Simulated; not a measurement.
Computed with an electronic-structure code on PBE0-D4/def2-TZVP structures; ΔE is electronic, products minus reactants. CCSD(T)/CBS adds triple-zeta CCSD(T) − MP2 to the extrapolated MP2 energy (def2 sets, frozen cores). This one scheme is used for every species. Functionals use def2-TZVPP. B3LYP here is the variant with VWN-RPA as its local correlation; programs differ in this. HSE06 is defined as in plane-wave codes. For Se outer-core shells are correlated without core-valence functions, which leaves a few kJ/mol of doubt a bond. Scalar relativity is left out up to krypton. One conformer a species, not always the lowest.

Consider the formal exchange of groups at a B–H bond: `NBO` + `N#CC[SeH]` → `NB(O)[SeH]` + acetonitrile.

`NBO`:

```xyz
7

N     0.226    0.608   -0.849
B     0.125   -0.308    0.201
O    -0.921   -0.189    1.080
H    -0.436    1.352   -0.986
H     0.965    0.577   -1.526
H     0.945   -1.179    0.317
H    -0.904   -0.860    1.762
```

`N#CC[SeH]`:

```xyz
7

N     1.475    1.375    1.523
C     0.758    0.675    0.960
C    -0.140   -0.198    0.241
Se   -0.055    0.233   -1.679
H    -1.159   -0.052    0.599
H     0.160   -1.235    0.391
H    -1.038   -0.799   -2.035
```

`NB(O)[SeH]`:

```xyz
8

N     0.740   -0.649    0.172
B    -0.388    0.113   -0.173
O    -1.430   -0.358   -0.921
Se   -0.609    1.992    0.390
H     0.867   -1.607   -0.108
H     1.497   -0.288    0.723
H    -1.338   -1.270   -1.203
H     0.662    2.067    1.120
```

`CC#N`:

Cartesian coordinates in Å:
```
C -0.135 -0.276 -0.378
C 0.266 0.544 0.747
N 0.584 1.195 1.640
H -0.214 -1.320 -0.072
H -1.103 0.055 -0.757
H 0.602 -0.199 -1.180
```

Is it downhill or uphill in electronic energy at CCSD(T)/CBS, and by how much? (Estimate.)

The program gave: Downhill: ΔE = -105.8 kJ/mol.

What do these levels give: revPBE-D4, r2SCAN0-D4, HSE06-D4, BHLYP-D4, CAM-B3LYP-D4, ωB97M-V, PBE-QIDH, r2SCAN, B3LYP, MP2/def2-SVP, CCSD/def2-TZVPP, CCSD(T)/def2-TZVPP? (Estimate.)

The program gave: revPBE-D4 -101.8, r2SCAN0-D4 -111.9, HSE06-D4 -107.4, BHLYP-D4 -106.0, CAM-B3LYP-D4 -103.3, ωB97M-V -104.5, PBE-QIDH -109.1, r2SCAN -109.4, B3LYP -100.2, MP2/def2-SVP -112.3, CCSD/def2-TZVPP -103.9, CCSD(T)/def2-TZVPP -103.1 kJ/mol.

Largest T1 diagnostic among the species: 0.012.

Leaving LDA and LC-ωPBE aside and taking each functional with its dispersion term where it has one, the values, not all of them listed here, spread over 15.2 kJ/mol, from r2SCAN0-D4 to BLYP-D4. LDA lies −6.4 kJ/mol from PBE without D4. From PBE to PBE0 (25 % exact exchange), in def2-TZVPP and without D4, ΔE moves by −4.8 kJ/mol.

Wall times of runs on species here (6 to 8 atoms): BLYP-D4/def2-TZVPP single point (4 runs), 0.45 to 2 s each; LC-wPBE/def2-TZVPP single point (4 runs), 0.6 to 2.5 s each; CAM-B3LYP-D4/def2-TZVPP single point (4 runs), 0.6 to 3.1 s each; CCSD(T)/def2-SVP single point (4 runs), 0.4 to 4.3 s each; wB97M-V/def2-TZVPP single point (4 runs), 1.4 to 11 s each; PBE0-D4/def2-TZVP vibrational analysis (4 runs), 12 to 93 s each. They ran on 2 to 4 threads of various Arm Neoverse and Intel Xeon processors (where recorded). Some hosts were shared, so the times are rough. The program was a development build.
